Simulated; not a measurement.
Consider the silylene formation by 1,1-elimination: `C[Si](C)(N)S` → CH₃NH₂ + `C[Si]S`.

Isolated molecules relaxed with PBE0-D4/def2-TZVP; ΔE leaves out vibrations. CCSD(T)/CBS is the MP2 limit (def2-TZVPP, def2-QZVPP) plus CCSD(T) − MP2 in def2-TZVPP, frozen cores. DFT in def2-TZVPP. B3LYP here is the variant with VWN-RPA as its local correlation; programs differ in this. Each species was taken in one conformer, which may not be the lowest.

`C[Si](C)(N)S`:

```xyz
14

C     0.575   -0.358    1.579
Si    0.151    0.196   -0.147
C    -1.440   -0.554   -0.757
N     1.422   -0.271   -1.204
S    -0.018    2.355   -0.182
H     0.644   -1.448    1.627
H    -0.186   -0.030    2.291
H     1.530    0.065    1.900
H    -1.386   -1.646   -0.727
H    -1.647   -0.245   -1.784
H    -2.283   -0.234   -0.141
H     2.377   -0.074   -0.947
H     1.299   -0.179   -2.200
H    -1.037    2.422    0.692
```

CH₃NH₂:

Z-matrix (Å, degrees):
```
C
N 1 1.453
H 1 1.092 2 109.4
H 1 1.100 2 115.4 3 -121.6
H 1 1.092 2 109.4 3 116.8
H 2 1.012 1 110.6 3 62.6
H 2 1.012 1 110.6 3 -179.3
```

`C[Si]S`:

Z-matrix (Å, degrees):
```
C
Si 1 1.900
H 1 1.099 2 106.7
H 1 1.092 2 116.0 3 120.0
H 1 1.093 2 110.2 3 -115.1
S 2 2.131 1 95.9 3 -93.6
H 6 1.344 2 96.6 1 177.6
```

```json
{"level": "r2SCAN-D4", "ΔE (kJ/mol)": "328.7", "difference from CCSD(T)/CBS": "10.6"}
{"level": "PBE0-D4", "ΔE (kJ/mol)": "318.2", "difference from CCSD(T)/CBS": "0.1"}
{"level": "B3LYP-D4", "ΔE (kJ/mol)": "306.0", "difference from CCSD(T)/CBS": "-12.1"}
{"level": "ωB97M-V", "ΔE (kJ/mol)": "314.2", "difference from CCSD(T)/CBS": "-3.9"}
{"level": "r2SCAN", "ΔE (kJ/mol)": "324.7", "difference from CCSD(T)/CBS": "6.6"}
{"level": "HF/def2-QZVPP", "ΔE (kJ/mol)": "302.0", "difference from CCSD(T)/CBS": "-16.1"}
{"level": "MP2/def2-QZVPP", "ΔE (kJ/mol)": "337.4", "difference from CCSD(T)/CBS": "19.3"}
{"level": "SCS-MP2/def2-QZVPP", "ΔE (kJ/mol)": "323.0", "difference from CCSD(T)/CBS": "4.9"}
{"level": "HF/CBS(def2)", "ΔE (kJ/mol)": "302.1", "difference from CCSD(T)/CBS": "-16.0"}
{"level": "CCSD/CBS(def2)", "ΔE (kJ/mol)": "317.2", "difference from CCSD(T)/CBS": "-0.9"}
{"level": "CCSD(T)/CBS", "ΔE (kJ/mol)": "318.1", "difference from CCSD(T)/CBS": "0"}
```

Largest T1 diagnostic among the species: 0.014.

From PBE to PBE0 (25 % exact exchange), in def2-TZVPP and without D4, ΔE moves by +19.3 kJ/mol. In def2-TZVPP, CCSD(T) changes the Hartree–Fock value by +9.9 kJ/mol (the triples alone add +0.9 kJ/mol) and MP2 changes it by +31.9 kJ/mol.

CCSD(T)/CBS has its own doubt, a few kJ/mol and more with outer-core shells, so smaller differences from it don't rank the levels.

Wall times of runs on species here (7 to 14 atoms): PBE0-D4/def2-TZVPP single point (3 runs), 1.1 to 4.9 s each on 2 to 4 threads; r2SCAN-D4/def2-TZVPP single point (3 runs), 2.1 to 7 s each on 2 to 4 threads; B97M-V/def2-TZVPP single point (2 runs), 3.6 to 7 s each on 2 threads; MP2/def2-QZVPP single point (3 runs), 4.9 to 38 s each on 2 to 4 threads; CCSD(T)/def2-TZVPP single point (3 runs), 7 s to 15 min each on 2 to 4 threads; PBE0-D4/def2-TZVP vibrational analysis (2 runs), 25 to 64 s each on 2 threads. The processor was Arm Neoverse V1 (where recorded). Some hosts were shared, and the program was a development build.
